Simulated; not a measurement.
Reactions of CH6AlBOS, SMILES `B[O][AlH][CH2]S`.

Program: an electronic-structure code. Geometries: PBE0-D4/def2-TZVP. ΔE: electronic, gas phase. CCSD(T)/CBS adds triple-zeta CCSD(T) − MP2 to the extrapolated MP2 energy (def2 sets, frozen cores). This one scheme is used for every species. One conformer a species, not always the lowest.

```json
{"reaction": "`B[O][AlH][CH2]S` + `O[SiH](S)Cl` → `BO[SiH](S)Cl` + `[OH][AlH][CH2]S`", "CCSD/CBS(def2) (kJ/mol)": "9"}
{"reaction": "`B[O][AlH][CH2]S` + `N[SiH2][SiH3]` → `BN[SiH2][SiH3]` + `[OH][AlH][CH2]S`", "CCSD/CBS(def2) (kJ/mol)": "1"}
{"reaction": "`B[O][AlH][CH2]S` + `C=C(C)F` → `B/C=C(/C)F` + `[OH][AlH][CH2]S`", "CCSD/CBS(def2) (kJ/mol)": "107"}
{"reaction": "`B[O][AlH][CH2]S` + `CC(N)F` → `BNC(C)F` + `[OH][AlH][CH2]S`", "CCSD/CBS(def2) (kJ/mol)": "2"}
{"reaction": "`B[O][AlH][CH2]S` + `CS[SiH2]O` → `BO[SiH2]SC` + `[OH][AlH][CH2]S`", "CCSD/CBS(def2) (kJ/mol)": "6"}
{"reaction": "`B[O][AlH][CH2]S` + ethylmethylamine → `BN(C)CC` + `[OH][AlH][CH2]S`", "CCSD/CBS(def2) (kJ/mol)": "-13"}
{"reaction": "`B[O][AlH][CH2]S` + CH₃NH₂ → `B[O][AlH][CH3]` + `NCS`", "CCSD/CBS(def2) (kJ/mol)": "-10"}
```

Problem. Give the CCSD(T)/CBS values in the same order. (Estimate.)

Solution. The calculation gave: 8, -2, 104, -1, 5, -18, -11 kJ/mol.

Largest T1 diagnostic: 0.013, for `BN[SiH2][SiH3]`.

Wall-clock times of runs on species here (7 to 15 atoms): PBE0-D4/def2-TZVP relaxation (17 runs), 4.4 s to 1.7 min each; PBE0-D4/def2-TZVP vibrational analysis (13 runs), 25 s to 17 min each. They ran on 2 to 4 threads of various AMD EPYC, Arm Neoverse and Intel Xeon processors (where recorded). Some hosts were shared, so the times are rough. The program was a development build.
